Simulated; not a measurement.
All-electron atom: neutral oganesson in [Rn] 5f14 6d10 7s2 7p6 (a chosen configuration; the ground configuration is not known). All-electron calculation, Dirac Kohn-Sham, PBE, spin-unpolarised, spherical densities, point nucleus. Program: a radial shooting solver on a logarithmic mesh with Libxc functionals.

Unscreened Slater integrals over Kohn-Sham orbitals (cm^-1). Large and small components are both included.

F0(7p3/2,7p3/2): 66550
F2(7p3/2,7p3/2): 35756
F0(7p3/2,7p1/2): 76378
G2(7p3/2,7p1/2): 31091
F0(7p3/2,7s1/2): 79263
G1(7p3/2,7s1/2): 29480
F0(7p3/2,6d5/2): 82614
F2(7p3/2,6d5/2): 26328
G1(7p3/2,6d5/2): 9139.1
G3(7p3/2,6d5/2): 7871.5
F0(7p1/2,7p1/2): 94949
F0(7p1/2,7s1/2): 101670
G1(7p1/2,7s1/2): 68506
F0(7p1/2,6d5/2): 110560
G3(7p1/2,6d5/2): 26101
F0(7s1/2,7s1/2): 110470
F0(7s1/2,6d5/2): 123240
G2(7s1/2,6d5/2): 44015
F0(6d5/2,6d5/2): 146940
F2(6d5/2,6d5/2): 79276
F4(6d5/2,6d5/2): 53943

Time and hardware: the run behind this took 0.34 s on one thread (processor not recorded).
